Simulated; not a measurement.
Exchange energies: the exact (Fock) value of the Kohn-Sham orbitals and density-functional approximations, as 100 (|E| - |E exact|)/|E exact|, negative where the magnitude is too small. Species: Cd2+ [Kr] 4d10; Au [Xe] 4f14 5d10 6s1. Calculated with a radial shooting solver on a logarithmic mesh with Libxc functionals: non-relativistic Kohn-Sham, PBE, spin-polarised, spherical densities, point nucleus. Every spin shell is full or empty, so the densities are truly spherical. Functionals are evaluated on that one density, not self-consistently.

functional	Cd2+	Au
exact (hartree)	-148.488	-338.083
LDA	-4.95	-3.78
PBE	-0.45	-0.30
PBEsol	-2.31	-1.77
revPBE	-0.30	-0.22
PW91	-0.03	+0.09
PW86	-0.19	-0.34
OPTX	+1.19	+1.92
G96	+0.33	+0.50
EV93	-0.27	-0.47
TPSS	-0.28	-0.39
r2SCAN	-0.10	-0.15
Tao-Mo	-0.81	-0.80

Of two timed runs behind this, the shorter needed 0.21 s of wall time and the longer 0.33 s, on one thread (processor not recorded).
